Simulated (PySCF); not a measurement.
What moves σ(O)?

GIAO PBE0/pcSseg-1 on GFN2-xTB geometries (PySCF 2.14.0 with density-fitted response routines, gas phase, non-relativistic):

```tsv
SMILES	IAO charge (e) of O	σ(O) (ppm)
O=CN[SiH3]	-0.475	-115.9
C=O	-0.348	-461.1
O=Cn1cccc1	-0.419	-159.7
CC=O	-0.382	-380.1
O=Cc1ccccn1	-0.390	-347.8
CC#CC=O	-0.370	-403.8
CC(C)C=O	-0.383	-352.3
C=NC=O	-0.436	-151.4
O=Cc1cccs1	-0.403	-307.0
O=CC(F)(F)F	-0.312	-370.2
O=CC(F)F	-0.338	-378.2
```

Problem. Fit σ(O) as a line in the IAO charge of O. How well does it hold?

Solution. σ = -1136.9 − 2133.1 x, with x in e; correlation -0.85, rms deviation 57.6 ppm, largest 101.2 ppm at `O=CC(F)(F)F`. A charge says how many electrons sit at the atom, not how easily they circulate, so such a line holds only within like compounds.

Problem. A further member, `C=CCC=O`, has x = -0.378. What does the line predict, and what does the calculation give?

Solution. The line gives -330.6 ppm; the calculation -375.0 ppm, a difference of -44.4 ppm, within the usual scatter of the fit.

Cost: 12 timed runs behind this (PBE0/pcSseg-1 NMR shielding; inputs of 4 to 13 atoms) took 2 to 38 s of wall time each (median 7.3 s), on one thread (processor not recorded).
